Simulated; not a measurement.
The bohrium ion Bh2+, configuration [Rn] 5f14 6d4 7s1. Method: scalar-relativistic Kohn-Sham, exchange-only LDA, spin-polarised, spherical densities, point nucleus; open shells are filled with parallel spins first (spin-orbit coupling, left out, can overturn this in heavy ions); computed with a radial shooting solver on a logarithmic mesh with Libxc functionals.

Unscreened Slater integrals over Kohn-Sham orbitals (eV). They are taken over the spin-up orbitals.

integral     value
F0(6d,6d)   12.391
F2(6d,6d)   6.5967
F4(6d,6d)   4.3972
F0(6d,7s)   10.581
G2(6d,7s)   4.0471
F0(6d,5f)   15.530
F2(6d,5f)   4.5140
F4(6d,5f)   2.2380
G1(6d,5f)   1.7722
G3(6d,5f)   1.4920
G5(6d,5f)   1.1732
F0(6d,6p)   14.407
F2(6d,6p)   6.8922
G1(6d,6p)   7.5780
G3(6d,6p)   4.7544
F0(7s,7s)   9.5995
F0(7s,5f)   12.150
G3(7s,5f)  0.59839
F0(7s,6p)   11.546
G1(7s,6p)   1.4280
F0(5f,5f)   29.539
F2(5f,5f)   14.890
F4(5f,5f)   9.8458
F6(5f,5f)   7.2824
F0(5f,6p)   21.440
F2(5f,6p)   8.8069
G2(5f,6p)   4.7336
G4(5f,6p)   3.6573
F0(6p,6p)   18.377
F2(6p,6p)   10.063

Derived for the open shells (J is the average intra-shell exchange parameter used in DFT+U). 6d: Racah B = F2/49 - 5 F4/441 = 0.08477 eV, C = 35 F4/441 = 0.3490 eV, C/B = 4.12, F4/F2 = 0.667, J = (F2 + F4)/14 = 0.7853 eV.

Run time: the run behind this needed 0.45 s on one thread (processor not recorded).
